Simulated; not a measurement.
Saddle point of CH₆FNOSi, closed shell (CH₅NOSi ([NH2][C]([O])[SiH3]) + HF → CH₅NOSi ([NH2][C]([OH])[SiH2]) + HF; bonds formed: H1–F7, O5–H6; bonds broken: H1–Si2, H6–F7), PBE0-D4/def2-TZVP structure:

H1  (-1.392, -1.456, -0.677)
Si2  (0.328, -1.006, -0.971)
C3  (0.069, 0.444, 0.337)
N4  (0.959, 1.367, 0.625)
O5  (-1.044, 0.532, 0.970)
H6  (-1.695, -0.212, 0.629)
F7  (-2.331, -1.261, -0.040)
H8  (0.993, -0.198, -2.052)
H9  (1.501, -1.655, -0.293)
H10  (1.855, 1.353, 0.171)
H11  (0.757, 2.092, 1.301)
(Å)

Energies are electronic, without zero-point energy. Barriers and step energies count from the start structure reached by relaxing down the imaginary mode; all methods use the PBE0-D4 structures, on which another method's saddle can fall below an end. Program: an electronic-structure code. Basis: def2-TZVPP, with def2-QZVPP for the basis limit. Cores are frozen in the correlated methods. B3LYP uses VWN-RPA correlation. Extrapolation: Hartree–Fock as exp(−7.88 √X), correlation as X^−2.97.

```
      method  barrier (kJ/mol)  step energy (kJ/mol)
       SPW92              91.5                 100.6
      PBE-D4                 ?                 116.7
     BLYP-D4             132.8                 129.2
   r2SCAN-D4             136.0                 131.4
      B97M-V                 ?                 127.3
     PBE0-D4             134.6                 126.1
    B3LYP-D4             144.6                 136.1
  r2SCAN0-D4             146.1                 135.5
    BHLYP-D4             163.7                 147.1
CAM-B3LYP-D4             147.8                 142.6
     wB97X-V             152.8                 146.3
     wB97M-V             147.5                 135.3
      B2PLYP                 ?                 146.5
    PBE-QIDH             153.5                 142.5
  RPA on PBE             156.2                 146.5
          HF             202.8                 167.6
         MP2             164.6                 156.4
        CCSD             166.1                 148.0
     CCSD(T)             158.5                 144.6
```

(1) Fill in the withheld barriers. (Judge from chemistry; the value comes from the calculation.)

The T1 diagnostic stays at or below 0.017.

## Answers

(1) The calculation gives: B2PLYP 155.0; B97M-V 143.4; PBE-D4 118.2 kJ/mol. Each is the energy of the saddle less that of the start structure, by the same method.

For comparison, the barrier by CCSD(T) at an estimated basis limit (MP2 extrapolated from triple and quadruple zeta, plus CCSD(T) − MP2 in triple zeta) is 159.1 kJ/mol.

Labels in which every atom is bracketed show which atoms are joined, not bond orders.

For scale, one of the runs: CCSD(T)/def2-TZVPP, 250 basis functions, launched by `dft run in.yaml --threads 8 --pin off --events-out ev --progress --plain --max-ram 19148MiB`. Hardware: 8 CPU threads of an AMD EPYC 9R45, shared host. Wall time 25 s; peak host memory 5.6 GiB.
